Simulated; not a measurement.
`F[Si]1(Cl)CCO1` + CH₄ → `C[Si]1(F)CCO1` + HCl  (formal exchange of groups at the Si–Cl bond)

Program: an electronic-structure code. Geometries: PBE0-D4/def2-TZVP. ΔE: electronic, gas phase. CCSD(T)/CBS is the MP2 limit (def2-TZVPP, def2-QZVPP) plus CCSD(T) − MP2 in def2-TZVPP, frozen cores. This one scheme is used for every species. DFT in def2-TZVPP.

| level | ΔE (kJ/mol) | difference from CCSD(T)/CBS |
| --- | --- | --- |
| r2SCAN-D4 | 107.0 | 4.6 |
| ωB97X-V | 102.3 | -0.1 |
| PBE0 | 102.3 | -0.1 |
| HF/def2-TZVPP | 109.1 | 6.7 |
| SCS-MP2/def2-TZVPP | 104.3 | 1.9 |
| CCSD/def2-TZVPP | 99.4 | -3.0 |
| HF/def2-QZVPP | 109.3 | 6.9 |
| SCS-MP2/def2-QZVPP | 105.8 | 3.4 |
| HF/CBS(def2) | 109.3 | 6.9 |
| CCSD/CBS(def2) | 101.9 | -0.5 |
| CCSD(T)/CBS | 102.4 | 0 |

Largest T1 diagnostic among the species: 0.011.

In def2-TZVPP, CCSD(T) changes the Hartree–Fock value by −9.2 kJ/mol (the triples alone add +0.5 kJ/mol) and MP2 changes it by −3.9 kJ/mol.

CCSD(T)/CBS has its own doubt, a few kJ/mol and more with outer-core shells, so smaller differences from it don't rank the levels.

Wall times of runs on species here: MP2/def2-QZVPP single point (2 runs), 4.4 to 9 s each. They ran on 2 to 4 threads of AMD EPYC 7R13 or AMD EPYC 9R45, plus one NVIDIA H100 GPU for one of the runs. Shared hosts and GPUs; development build.
